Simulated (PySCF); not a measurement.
The aim was a calculation of AlCl (SMILES [Al][Cl]), singlet, at a GFN2-xTB geometry (such geometries of metal compounds can be far from the true shape) with HF/aug-cc-pVDZ (PySCF).

PySCF was given this input:
```python
from pyscf import gto, scf

mol = gto.Mole()
mol.atom = '''
    Al   -0.00000000   -0.00000000   -1.15413952
    Cl    0.00000000    0.00000000    0.88257728
'''
mol.basis = 'aug-cc-pvdz'
mol.verbose = 4
mol.spin = 1
mol.build()

mf = scf.RHF(mol)
mf.kernel()
```

The log (banner, timings and long lists left out):

```
Traceback (most recent call last):
  File "input.py", line 11, in <module>
  File "site-packages/pyscf/gto/mole.py", line 2604, in build
  File "site-packages/pyscf/gto/mole.py", line 2392, in nelec
RuntimeError: Electron number 30 and spin 1 are not consistent
Note mol.spin = 2S = Nalpha - Nbeta, not 2S+1
```

### Question
Why isn't this the intended calculation, and what should change?

### Answer
spin was given the multiplicity 2S+1, but PySCF reads 2S. The program stops before any SCF cycle: `RuntimeError: Electron number 30 and spin 1 are not consistent`. Mend: spin=0.
```diff
 mol.basis = 'aug-cc-pvdz'
-mol.spin = 1
 mol.build()
```
The mended run converges to -701.48257 Eh.
